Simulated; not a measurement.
Program: an electronic-structure code. Geometries: PBE0-D4/def2-TZVP. ΔE: electronic, gas phase. CCSD(T)/CBS is the MP2 limit (def2-TZVPP, def2-QZVPP) plus CCSD(T) − MP2 in def2-TZVPP, frozen cores. This one scheme is used for every species. Functionals use def2-TZVPP. B3LYP here is the variant with VWN-RPA as its local correlation; programs differ in this. Elements past krypton have def2 core potentials. For I outer-core shells are correlated without core-valence functions, which leaves a few kJ/mol of doubt a bond. Each species was taken in one conformer, which may not be the lowest.

`CC[O][AlH][I]` + `CF` → `F[CH2][AlH][I]` + `CCO`  (formal exchange of groups at the Al–O bond)

```
    level  ΔE (eV)
r2SCAN-D4     1.74
   B2PLYP     1.78
     PBE0     1.63
    B3LYP     1.72
```

Problem. What does CCSD(T)/CBS give? (Best estimate.)

Solution. The calculation gave: +1.75 eV. The listed levels differ from it by -0.01, 0.03, -0.12, -0.03 eV.

Largest T1 diagnostic among the species: 0.010.

From PBE to PBE0 (25 % exact exchange), in def2-TZVPP and without D4, ΔE moves by +0.05 eV. The D4 term adds +0.04 eV with B3LYP and +0.03 eV with PBE0; it sums over pairs of atoms, weighted by their polarisabilities, and B3LYP, whose exchange is more repulsive, gets the larger term.

CCSD(T)/CBS has its own doubt, a few kJ/mol and more with outer-core shells, so smaller differences from it don't rank the levels.

Wall-clock times of runs on species here (5 to 11 atoms): PBE0-D4/def2-TZVPP single point (4 runs), 0.55 to 4.5 s each; MP2/def2-QZVPP single point (3 runs), 15 to 32 s each; PBE0-D4/def2-TZVP relaxation (4 runs), 4.2 to 98 s each; CCSD(T)/def2-TZVPP single point (4 runs), 1.5 s to 7.2 min each. They ran on 2 to 4 threads of Arm Neoverse V1 or Arm Neoverse V2 (where recorded). Some hosts were shared with other jobs. The program was a development build.
